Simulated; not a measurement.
All-electron atom: K IV in [Ne] 3s1 3p4 4f1 (not the ground configuration). Calculated with a radial shooting solver on a logarithmic mesh with Libxc functionals: Dirac Kohn-Sham, LDA (Slater exchange, Perdew-Zunger correlation), spin-unpolarised, spherical densities, point nucleus; open shells are shared between the two j in proportion to 2j + 1.

Radial electron density D(r) = 4 pi r^2 rho(r):

r (bohr)  D(r) (e/bohr)
0.01031           4.215
0.01342           6.319
0.01761           9.243
0.02312           12.87
0.03035           16.83
0.03983           20.29
0.05228           22.09
0.06862           21.40
0.09007           18.65
0.1182            16.11
0.1552            16.53
0.2021            19.88
0.2652            22.54
0.3482            19.90
0.457             12.58
0.5998            6.289
0.7873            4.654
1.033             5.047
1.356             3.902
1.78              1.750
2.337            0.5244
3.068            0.2867
3.994            0.2754
5.243            0.1721
6.882           0.04928
9.033          0.004995
11.86         0.0001351

D(r) has 4 maxima, at r = 0.0557, 0.272, 1.02, 3.51 bohr, and minima at 0.131, 0.769, 3.27 bohr, inside which lie 2.16, 10.47, 15.29 electrons.

Run time: the run behind this took 0.07 s (wall time) on one thread of Arm Neoverse V2. The host was shared with other jobs, which can slow a run.
